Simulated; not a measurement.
Problem. All-electron atom: Bk12+ in [Hg] 5f3 6p2 (the NIST ground configuration). Method: scalar-relativistic Kohn-Sham, PBE, spin-polarised, spherical densities, finite nucleus; open shells are filled with parallel spins first (spin-orbit coupling, left out, can overturn this in heavy ions); Fermi nuclear charge, rms radius 5.82 fm (estimated from 0.836 A^(1/3) + 0.57 fm); computed with a radial shooting solver on a logarithmic mesh with Libxc functionals. Some entries of the table are withheld. Estimate them.

orbital  occ.  eigenvalue (hartree)  <r^2> (bohr^2)
1s up       1             -4860.822       0.0002247
1s down     1             -4860.817       0.0002247
2s up       1             -934.1342        0.003333
2s down     1             -934.1308        0.003333
2p up       3             -762.6461        0.003069
2p down     3             -762.6410        0.003069
3s up       1             -245.6644         0.02136
3s down     1             -245.6403         0.02136
3p up       3             -198.6330         0.02340
3p down     3             -198.6074         0.02340
3d up       5             -161.0108         0.01958
3d down     5             -160.9901         0.01958
4s up       1             -70.18326         0.09732
4s down     1             -70.16497         0.09733
4p up       3             -54.83461          0.1152
4p down     3             -54.81820          0.1152
4d up       5             -40.51344          0.1247
4d down     5             -40.49514          0.1247
4f up       7             -25.77569          0.1197
4f down     7             -25.74981          0.1196
5s up       1             -21.77054          0.3992
5s down     1             -21.69202          0.3979
5p up       3             -16.84458          0.5051
5p down     3             -16.74812          0.5026
5d up       5             -11.91689          0.6586
5d down     5             -11.79998          0.6532
6s up       1              -8.68328           1.532
6s down     1              -8.50794           1.535
5f up       3                   (1)           1.014
6p up       2              -7.11396             (2)
5f down     0                   (3)           1.004
6p down     0              -6.94616             (4)
6d up       0              -5.45188           2.750
6d down     0              -5.31280           2.804
7s up       0              -4.66178             (5)
7s down     0              -4.56813             (6)
7p up       0              -4.00202           5.763
7p down     0              -3.91201           5.861

Solution. 
(1) 5f up eigenvalue (hartree): -7.19164
(2) 6p up <r^2> (bohr^2): 1.986
(3) 5f down eigenvalue (hartree): -7.04595
(4) 6p down <r^2> (bohr^2): 2.008
(5) 7s up <r^2> (bohr^2): 4.603
(6) 7s down <r^2> (bohr^2): 4.651

The calculation behind this took 0.29 s of wall time on one thread (processor not recorded).
